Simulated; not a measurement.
A nudged elastic band was laid between two geometries of GaH5O (7 atoms, charge 0, multiplicity 1).

Theory: RKS PBE-D4/def2-SVP.

| Quantity | Value |
| --- | --- |
| movable images | 7 |
| climbing image | yes |
| spring | 5.0 eV/Å² |
| optimiser | quadratic models (default) |
| start path | through a guess of the saddle point |
| force threshold | 0.05 eV/Å |
| iteration limit | 60 |
| end points | relaxed |

First end point:

```xyz
7
Properties=species:S:1:pos:R:3
Ga 0.028 0.109 0.072
H -0.113 0.642 1.567
H 1.410 0.268 -0.678
H -1.308 -0.079 -0.773
O 0.160 -2.019 0.644
H -0.704 -2.416 0.417
H 0.199 -2.052 1.619
```

Last end point:

```xyz
7
Properties=species:S:1:pos:R:3
Ga 0.040 -0.533 -0.411
H -0.024 0.268 2.241
H 1.440 0.157 -0.566
H -1.403 0.085 -0.579
O 0.179 -2.302 -0.050
H -0.690 -2.737 0.021
H 0.130 -0.486 2.211
```

Question: Which bonds break or form, and what moves?

Answer: Bonds broken: Ga1–H2, O5–H7. Bonds formed: H2–H7. GaH5O becomes GaH3O + H2.

Question: What energy profile does the band end with?

Answer: The forces met the threshold. The highest image is number 4 of 0 to 8, 0.83 eV above the first end and 0.68 eV above the last; the last end lies 0.15 eV above the first. A vibrational analysis at the climbing image gives one clearly imaginary mode, 991i cm⁻¹: a first-order saddle point. The orbitals stay closed-shell, which can raise the energy where a bond breaks towards radicals; this wasn't checked here.

```csv
image,path coordinate (Å),energy (eV),Ga1–H2 (Å),O5–H7 (Å),H2–H7 (Å)
0,0.00,0.00,1.59,0.98,2.71
1,0.37,0.03,1.60,0.98,2.26
2,0.73,0.13,1.62,0.99,1.80
3,1.10,0.42,1.71,1.06,1.36
4,1.46,0.83,1.87,1.36,0.99
5,1.86,0.50,2.12,1.78,0.81
6,2.25,0.24,2.43,2.17,0.78
7,2.65,0.16,2.70,2.53,0.77
8,3.05,0.15,2.77,2.90,0.77
```

Question: What is the geometry of the highest image?

Answer: 
```xyz
7
Properties=species:S:1:pos:R:3:forces:R:3
Ga 0.041 -0.204 -0.148 0.00 0.00 0.01
H -0.019 -0.113 1.718 0.00 0.00 0.00
H 1.448 0.324 -0.585 0.00 0.00 0.00
H -1.407 0.130 -0.658 -0.01 0.00 0.00
O 0.201 -2.052 0.560 0.00 -0.01 0.00
H -0.633 -2.556 0.491 0.00 0.00 0.00
H 0.042 -1.077 1.490 0.00 0.00 0.00
```

Question: What are the harmonic wavenumbers there?

Answer: 991i, 413, 438, 515, 611, 688, 700, 749, 840, 1302, 1662, 1890, 1939, 1972, 3702 cm⁻¹.

The run took 96 s on 1 thread of Arm Neoverse V2, on a shared host, peak memory 0.12 GiB.
